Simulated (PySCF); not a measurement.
Isomers of C4H11BO. Level of theory: PBE0-D3(BJ)/def2-SVP geometry optimisation, gas phase (PySCF). One conformer each; no zero-point energy, no entropy. No frequencies were run at this level. Point groups hold within 0.08 Å.

**Question.** Rank from lowest to highest electronic energy at this level (kcal/mol).
A. `[CH3:1][O:2][CH2:3][B:4]([CH3:5])[CH3:6]` with C1–O2–C3–B4 180°, O2–C3–B4–C5 -4°
B. `[BH3-:1][O+:2]1[CH2:3][CH2:4][CH2:5][CH2:6]1` with B1–O2–C3–C4 -162°, O2–C3–C4–C5 37°, C3–C4–C5–C6 -38°, C4–C5–C6–O2 25°
C. BMe2(OEt) (`CCOB(C)C`)

**Answer.** C (0.0), A (45.1), B (58.8).

```csv
SMILES,E (Eh),E rel (kcal/mol),dipole (D),point group,"A, B, C (MHz)"
CCOB(C)C,-258.69231,0.0,1.46,C1,"5774, 2076, 1751"
COCB(C)C,-258.62038,45.1,1.03,–,"6645, 1827, 1486"
[BH3-][O+]1CCCC1,-258.59861,58.8,5.80,C1,"6436, 3099, 2344"
```

Cost: 3 timed runs behind this (PBE0-D3(BJ)/def2-SVP geometry optimisation; inputs of 17 atoms) took 33 to 43 s of wall time each, on one thread of AMD EPYC 9R14 or Arm Neoverse V1 (where recorded). Some hosts were shared with other jobs.
